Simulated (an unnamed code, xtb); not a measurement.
## Ranking isomers of C3H11NO2Si

9 gas-phase structures of C3H11NO2Si, from a drawn sample of its isomers (lower ones may exist). Each was relaxed with GFN2-xTB; where two conformers were screened, the lower at r2SCAN-D4/def2-SVP is listed:

A. `CO[Si](C)(N)OC`, a singlet
B. `CCO[Si@H](O)NC`, a singlet
C. `CCO[Si@H](N)OC`, a singlet
D. `CC(C)[Si](N)(O)O`, a singlet
E. `CC(C)O[Si@H](N)O`, a singlet
F. `CN[SiH](OC)OC`, a singlet
G. `CCCO[Si@H](N)O`, a singlet
H. `CO[Si@H](O)N(C)C`, a singlet
I. `CC[Si](O)(O)NC`, a singlet

Question: Which do you expect lowest at r2SCAN-D4/def2-SVP, and how would the others follow?

Answer: Calculated order at r2SCAN-D4/def2-SVP: D (0.0), I (7.5), E (12.8), G (15.1), A (19.4), B (24.2), C (27.6), H (32.1), F (39.2) kcal/mol.

Energies above the lowest of each column, in kcal/mol; the last columns are at PBE-D3(BJ)/def2-SVP geometries and were run for some of them only (a dash: not run or not comparable):

```tsv
structure	GFN2-xTB	HF/STO-3G	r2SCAN-D4/def2-SVP	PBE-D3(BJ)/def2-SVP	CCSD(T)/def2-SVP + ΔMP2/def2-TZVPP
D	10.5	3.9	0.0	0.0	0.0
I	12.6	5.1	7.5	6.5	8.9
E	0.0	10.0	12.8	11.3	14.1
G	3.0	12.5	15.1	14.0	–
A	21.3	0.0	19.4	18.6	–
B	3.9	14.1	24.2	–	–
C	9.5	11.2	27.6	–	–
H	6.6	18.7	32.1	–	–
F	12.9	16.9	39.2	–	–
```

CCSD(T)/def2-SVP + ΔMP2/def2-TZVPP puts D lowest of those it was run on; GFN2-xTB picks E, HF/STO-3G picks A. Flexible structures stand in one conformer each, not always the lowest. Frequencies (GFN2-xTB) were run for D, E, I alone. The ΔMP2 step shifts differences by up to 3.7 kcal/mol, which makes them less sure. ΔMP2 is the change of the MP2 energy from the smaller to the larger basis.

Over these structures GFN2-xTB departs from r2SCAN-D4/def2-SVP by 11.1 kcal/mol on average once a common shift is removed. The r2SCAN-D4/def2-SVP energy: about 2.4 s on a shared host (unnamed code).

Hardware for the timed runs behind this: 4 threads of Arm Neoverse V1. The machines were shared, and the unnamed code was a development build.
